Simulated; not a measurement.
Q: Valence configurations of neutral francium (all share [Rn]). Method: scalar-relativistic Kohn-Sham, r2SCAN, spin-unpolarised, spherical densities, finite nucleus; meta-GGA in the generalised Kohn-Sham scheme; Fermi nuclear charge, rms radius 5.6951 fm; computed with a radial shooting solver on a logarithmic mesh with Libxc functionals. Order these by energy: 7s0.5 7p0.5; 7s1; 7p1; 5f1; 6d1; 6d0.5 7s0.5.

A: From the lowest, in eV above it: 7s1 0.000; 7s0.5 7p0.5 0.757; 6d0.5 7s0.5 0.979; 7p1 1.467; 6d1 1.875; 5f1 2.829. NIST lists [Rn] 7s1 as the ground configuration; this level of theory agrees among the configurations tried. The energies are those of spherical spin-averaged densities, not of single terms. No valid solution was reached for [Rn] 5f0.5 7s0.5.

Run times: 7 timed runs behind this (1 unconverged or failed) lasted 0.21 to 3.2 s of wall time each (median 0.27 s), on one thread of Intel Xeon Platinum 8259CL. The hosts were shared with other jobs.
